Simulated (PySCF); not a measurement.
**Magnetic susceptibility: SMILES C([P+]1([BH3-])CC1)(=C)C, C₅H₁₂BP**

Molfile (atoms numbered from 1):
```
C5H12BP
     RDKit          3D

 19 19  0  0  0  0  0  0  0  0999 V2000
   -1.1638    1.9823    0.8999 B   0  0  0  0  0  0  0  0  0  0  0  0
   -0.5579    0.3177    0.0786 P   0  0  0  0  0  0  0  0  0  0  0  0
    1.1458   -0.0951   -0.4550 C   0  0  0  0  0  0  0  0  0  0  0  0
    1.4682   -0.1878   -1.7363 C   0  0  0  0  0  0  0  0  0  0  0  0
    2.1216   -0.1997    0.6732 C   0  0  0  0  0  0  0  0  0  0  0  0
   -1.6469   -0.8020   -0.8593 C   0  0  0  0  0  0  0  0  0  0  0  0
   -1.2785   -1.2957    0.5347 C   0  0  0  0  0  0  0  0  0  0  0  0
   -0.5348    2.0813    1.9034 H   0  0  0  0  0  0  0  0  0  0  0  0
   -2.3216    1.7626    1.0656 H   0  0  0  0  0  0  0  0  0  0  0  0
   -0.9306    2.8318    0.1039 H   0  0  0  0  0  0  0  0  0  0  0  0
    2.4785   -0.3923   -2.0547 H   0  0  0  0  0  0  0  0  0  0  0  0
    0.7368   -0.0638   -2.5180 H   0  0  0  0  0  0  0  0  0  0  0  0
    2.1467    0.7437    1.2195 H   0  0  0  0  0  0  0  0  0  0  0  0
    1.8096   -0.9745    1.3741 H   0  0  0  0  0  0  0  0  0  0  0  0
    3.1219   -0.4280    0.3116 H   0  0  0  0  0  0  0  0  0  0  0  0
   -2.6660   -0.4699   -1.0057 H   0  0  0  0  0  0  0  0  0  0  0  0
   -1.2454   -1.3513   -1.6993 H   0  0  0  0  0  0  0  0  0  0  0  0
   -2.0612   -1.2885    1.2816 H   0  0  0  0  0  0  0  0  0  0  0  0
   -0.6322   -2.1613    0.5929 H   0  0  0  0  0  0  0  0  0  0  0  0
  1  2  1  0
  2  3  1  0
  3  4  2  0
  3  5  1  0
  2  6  1  0
  6  7  1  0
  7  2  1  0
  1  8  1  0
  1  9  1  0
  1 10  1  0
  4 11  1  0
  4 12  1  0
  5 13  1  0
  5 14  1  0
  5 15  1  0
  6 16  1  0
  6 17  1  0
  7 18  1  0
  7 19  1  0
M  CHG  2   1  -1   2   1
M  END
```

Method used: PySCF, GIAO wB97X-D/pcSseg-1 magnetisability, rotational g tensor and spin-rotation constants, non-relativistic, gas phase. Geometry: GFN2-xTB.

Problem. How diamagnetic is it, and how anisotropic?

Solution. Isotropic -1495 × 10⁻³⁰ J/T², or -90.0 × 10⁻⁶ cm³/mol; principal values -1613, -1487, -1385 × 10⁻³⁰ J/T², anisotropy 197 × 10⁻³⁰ J/T² (root of half the summed squared differences of the principal values). The susceptibility is in cgs units.

Problem. Split it along the inertial axes a, b, c into diamagnetic and paramagnetic parts about the centre of mass, with the quadrupole moment.

Solution. 
| axis | χ (10⁻⁶ cm³/mol) | diamagnetic (10⁻⁶ cm³/mol) | paramagnetic (10⁻⁶ cm³/mol) | summed x² of all electrons (Å²) | quadrupole Θ (D Å) |
| --- | --- | --- | --- | --- | --- |
| a | -93.7 | -585.7 | 491.9 | 143.9 | +3.78 |
| b | -90.3 | -832.5 | 742.2 | 85.8 | -6.88 |
| c | -86.0 | -974.5 | 888.5 | 52.3 | +3.10 |

Anisotropies 2χaa − χbb − χcc = -11.1 and 2χbb − χaa − χcc = -0.9 × 10⁻⁶ cm³/mol. Θ is traceless in Buckingham's convention.

Problem. And the rotational g tensor?

Solution. 
| axis | rotational constant (GHz) | g | nuclear part | electronic part |
| --- | --- | --- | --- | --- |
| a | 2.7541 | -0.0086 | 0.6279 | -0.6365 |
| b | 1.7613 | -0.0031 | 0.6110 | -0.6141 |
| c | 1.4709 | -0.0096 | 0.6043 | -0.6140 |

Asymmetric top; isotopes 11B, 12C, 1H, 31P; no vibrational averaging.

The PySCF run behind this (19 atoms in its input) took 53 s on one thread of Intel Xeon Platinum 8375C, with a peak memory of 0.88 GiB. The host was shared with other jobs, which can slow a run.
